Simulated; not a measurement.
Ionisation of the nobelium ion No+, [Rn] 5f14 7s1, to [Rn] 5f14 as the strength of local exchange is varied. Method: scalar-relativistic Kohn-Sham, Slater X-alpha exchange (alpha = 2/3 is LDA exchange), no correlation, spin-polarised, spherical densities, point nucleus; open shells are filled with parallel spins first (spin-orbit coupling, left out, can overturn this in heavy ions); computed with a radial shooting solver on a logarithmic mesh with Libxc functionals.

alpha,E(No+) (hartree),exchange (hartree),IE (eV),-e of the level emptied (eV),<r> of it (bohr)
0.612,-36518.5623,-498.3412,12.243,9.337 (7s),3.470
0.652,-36551.4857,-531.4282,12.500,9.607 (7s),3.439
0.667,-36563.8402,-543.8520,12.598,9.709 (7s),3.427
0.677,-36572.0790,-552.1394,12.663,9.777 (7s),3.419
0.721,-36608.3536,-588.6505,12.952,10.082 (7s),3.385
0.856,-36719.8915,-701.1453,13.862,11.046 (7s),3.285
0.971,-36815.1914,-797.5348,14.664,11.902 (7s),3.205
1.015,-36851.7234,-834.5503,14.977,12.238 (7s),3.175

NIST Atomic Spectra Database: 12.93 +/- 0.04 eV (theoretical). The Delta-SCF value meets it near alpha = 0.72.

Timing: 16 timed runs behind this took 0.47 to 0.51 s of wall time each (median 0.5 s), on one thread (processor not recorded).
